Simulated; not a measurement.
Values are calculated unless marked as measured or tabulated.
Species: Re+. Configuration: [Xe] 4f14 5d5 6s1 (the NIST ground configuration).

Code: a radial shooting solver on a logarithmic mesh with Libxc functionals. Model: Dirac Kohn-Sham, PBE, spin-unpolarised, spherical densities, point nucleus; open shells fill j = l - 1/2 first.

Energy parts (Ry):
total: -33435.0107
kinetic: 37820.8733
electron-nucleus: -83617.9665
Hartree: 13027.5634
exchange-correlation: -665.4809

Orbitals (lengths in bohr, moments of r in powers of bohr; <r^-3> diverges for s and p1/2; r(90%) holds 90 % of the orbital's charge):
\begin{tabular}{lrrrrrr}
orbital & occ. & eigenvalue (Ry) & <r^-3> & r(90%) & <r> & <r^2> \\ \hline
1s1/2 & 2 & -5260.334 & - & 0.0329 & 0.01803 & 0.0004477 \\
2s1/2 & 2 & -911.8137 & - & 0.118 & 0.07557 & 0.006816 \\
2p1/2 & 2 & -872.3790 & - & 0.104 & 0.06246 & 0.004859 \\
2p3/2 & 4 & -766.5514 & 17100 & 0.115 & 0.07054 & 0.006057 \\
3s1/2 & 2 & -211.4951 & - & 0.290 & 0.1969 & 0.04446 \\
3p1/2 & 2 & -193.9198 & - & 0.281 & 0.1870 & 0.04075 \\
3p3/2 & 4 & -170.9374 & 3891 & 0.302 & 0.2019 & 0.04731 \\
3d3/2 & 4 & -141.4733 & 674.1 & 0.275 & 0.1765 & 0.03659 \\
3d5/2 & 6 & -136.4855 & 570.6 & 0.281 & 0.1811 & 0.03839 \\
4s1/2 & 2 & -44.55723 & - & 0.633 & 0.4404 & 0.2192 \\
4p1/2 & 2 & -37.22855 & - & 0.647 & 0.4450 & 0.2256 \\
4p3/2 & 4 & -31.86709 & 908.6 & 0.695 & 0.4784 & 0.2604 \\
4d3/2 & 4 & -19.84964 & 138.6 & 0.739 & 0.4934 & 0.2822 \\
4d5/2 & 6 & -18.85920 & 114.8 & 0.756 & 0.5048 & 0.2952 \\
5s1/2 & 2 & -6.79033 & - & 1.49 & 1.037 & 1.210 \\
5p1/2 & 2 & -4.58043 & - & 1.66 & 1.139 & 1.469 \\
5p3/2 & 4 & -3.77657 & 133.5 & 1.81 & 1.241 & 1.747 \\
4f5/2 & 6 & -3.73776 & 21.56 & 0.948 & 0.5763 & 0.4132 \\
4f7/2 & 8 & -3.55322 & 20.53 & 0.963 & 0.5852 & 0.4266 \\
5d3/2 & 4 & -0.97435 & 9.792 & 2.87 & 1.823 & 3.959 \\
6s1/2 & 1 & -0.92465 & - & 4.21 & 2.877 & 9.350 \\
5d5/2 & 1 & -0.90701 & 7.785 & 2.99 & 1.894 & 4.282 \\
\end{tabular}

The highest occupied level is 5d5/2 at -12.341 eV. For comparison, the ionisation energy in NIST's Atomic Spectra Database is 16.6 eV (semi-empirical). In exact Kohn-Sham theory the highest level is minus the ionisation energy, but local and semilocal functionals leave it too shallow, through self-interaction and a potential that decays too fast; potentials with the right tail come closer.

Beside tabulated values, note that spin-unpolarised runs miss the spin-polarisation part of the exchange energy of open shells.

The calculation behind this needed 0.21 s of wall time on one thread (processor not recorded).
